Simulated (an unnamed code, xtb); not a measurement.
## Ranking isomers of C3H9ISn

4 gas-phase structures of C3H9ISn, found in a search over its isomers (lower ones may exist). Each was relaxed with GFN2-xTB; where two conformers were screened, the lower at r2SCAN-D4/def2-SVP is listed:

A. `CC[CH2][SnH2][I]`, a singlet
B. `C[CH2][Sn@H]([CH3])[I]`, a singlet
C. `C[CH](C)[SnH2][I]`, a singlet
D. `[CH3][Sn]([CH3])([CH3])[I]`, a singlet

Estimate their order in r2SCAN-D4/def2-SVP energy at these geometries, lowest first.

Calculated order at r2SCAN-D4/def2-SVP: D (0.0), B (7.2), A (11.8), C (12.5) kcal/mol. Less than 1 kcal/mol parts A and C, so the order within that pair means little.

Energies above the lowest of each column, in kcal/mol; the last columns are at PBE0-D3(BJ)/def2-SVP geometries (a dash: not run or not comparable):

```tsv
structure	GFN2-xTB	HF/STO-3G	r2SCAN-D4/def2-SVP	PBE0-D3(BJ)/def2-SVP	CCSD(T)/def2-SVP + ΔMP2/def2-TZVPP
D	16.6	0.0	0.0	0.0	0.0
B	9.2	12.3	7.2	6.8	10.3
A	0.8	19.9	11.8	11.2	–
C	0.0	24.4	12.5	11.9	–
```

CCSD(T)/def2-SVP + ΔMP2/def2-TZVPP puts D lowest of those it was run on; GFN2-xTB picks C. Flexible structures stand in one conformer each, not always the lowest. Frequencies (PBE0-D3(BJ)/def2-SVP) were run for B, D alone. The ΔMP2 step shifts differences by up to 4.0 kcal/mol, which makes them less sure. Atoms past krypton carry core potentials in the def2 sets, without spin–orbit terms. ΔMP2 is the change of the MP2 energy from the smaller to the larger basis.

Over these structures GFN2-xTB departs from r2SCAN-D4/def2-SVP by 10.5 kcal/mol on average once a common shift is removed. The r2SCAN-D4/def2-SVP energy: about 4.2 s on a shared host (unnamed code).

Hardware used for the timed runs behind this: 2 threads of Arm Neoverse V1. The machines were shared with other jobs. The unnamed code was a development build.
